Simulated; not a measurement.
Species: the uranium ion U5+. Configuration: [Rn] 5f1.

All-electron calculation, non-relativistic Kohn-Sham, SCAN, spin-unpolarised, spherical densities, point nucleus; meta-GGA in the generalised Kohn-Sham scheme; relativity is left out, which matters for an element this heavy. Program: a radial shooting solver on a logarithmic mesh with Libxc functionals.

Energy parts (Ry):
| part | energy |
|---|---|
| total | -51330.6180 |
| kinetic | 51320.5926 |
| electron-nucleus | -121388.6756 |
| Hartree | 19606.8396 |
| exchange-correlation | -869.3746 |

Orbitals (lengths in bohr, moments of r in powers of bohr; <r^-3> diverges for s and p1/2):
orbital,occ.,eigenvalue (Ry),<r^-3>,<1/r>,<r>
1s,2,-7394.569,-,91.44,0.01644
2s,2,-1287.525,-,21.70,0.06876
2p,6,-1245.402,28140,21.73,0.05801
3s,2,-328.5417,-,8.549,0.1712
3p,6,-307.7959,6364,8.500,0.1624
3d,10,-269.1327,1156,8.443,0.1409
4s,2,-86.53875,-,3.874,0.3649
4p,6,-76.91677,1642,3.791,0.3647
4d,10,-59.08378,273.8,3.636,0.3614
4f,14,-34.59648,70.14,3.397,0.3486
5s,2,-22.25488,-,1.793,0.7536
5p,6,-18.51656,389.3,1.705,0.7853
5d,10,-11.99792,54.86,1.513,0.8701
5f,1,-4.59938,8.105,1.105,1.171
6s,2,-6.33521,-,0.8093,1.598
6p,6,-5.16862,77.60,0.7416,1.734

The highest occupied level is 5f at -62.578 eV. For comparison, the ionisation energy in NIST's Atomic Spectra Database is 62 eV (semi-empirical). In exact Kohn-Sham theory the highest level is minus the ionisation energy, but local and semilocal functionals leave it too shallow, through self-interaction and a potential that decays too fast; potentials with the right tail come closer. The density falls to 0.001 e/bohr^3 at r = 3.36 bohr.

Beside tabulated values, note that spin-unpolarised runs miss the spin-polarisation part of the exchange energy of open shells.

Cost: the run behind this took 0.21 s of wall time on one thread (processor not recorded).
